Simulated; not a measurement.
Reaction (formal exchange of groups at the Si–Si bond): `O[SiH]([SiH3])[TeH]` + `C=C[SiH](O)O` → `C=C[Si](O)(O)[SiH3]` + `O[SiH2][TeH]`

Isolated molecules relaxed with PBE0-D4/def2-TZVP; ΔE leaves out vibrations. CCSD(T)/CBS adds triple-zeta CCSD(T) − MP2 to the extrapolated MP2 energy (def2 sets, frozen cores). DFT in def2-TZVPP. B3LYP here is the variant with VWN-RPA as its local correlation; programs differ in this. def2 core potentials past Kr. For Te outer-core shells are correlated without core-valence functions, which leaves a few kJ/mol of doubt a bond. Each species was taken in one conformer, which may not be the lowest.

```csv
level,ΔE (kcal/mol),difference from CCSD(T)/CBS
PBE-D4,2.5,-0.6
r2SCAN-D4,2.6,-0.5
PBE0-D4,2.6,-0.5
ωB97X-V,2.2,-0.9
ωB97M-V,2.5,-0.6
r2SCAN,2.7,-0.4
PBE0,2.5,-0.6
B3LYP,2.2,-0.9
HF/def2-TZVPP,2.2,-0.9
MP2/def2-TZVPP,3.0,-0.1
SCS-MP2/def2-TZVPP,2.7,-0.4
HF/def2-QZVPP,2.2,-0.9
MP2/def2-QZVPP,3.2,0.1
SCS-MP2/def2-QZVPP,2.9,-0.2
HF/CBS(def2),2.3,-0.8
CCSD/CBS(def2),3.0,-0.1
CCSD(T)/CBS,3.1,0
```

Largest T1 diagnostic among the species: 0.013.

CCSD(T)/CBS has its own doubt, a few kJ/mol and more with outer-core shells, so smaller differences from it don't rank the levels.

Wall-clock times of runs on species here: PBE0-D4/def2-TZVP vibrational analysis (3 runs), 83 s to 2.1 min each. They ran on 2 to 4 threads of Arm Neoverse V1 or Arm Neoverse V2 (where recorded). Some shared hosts; development build.
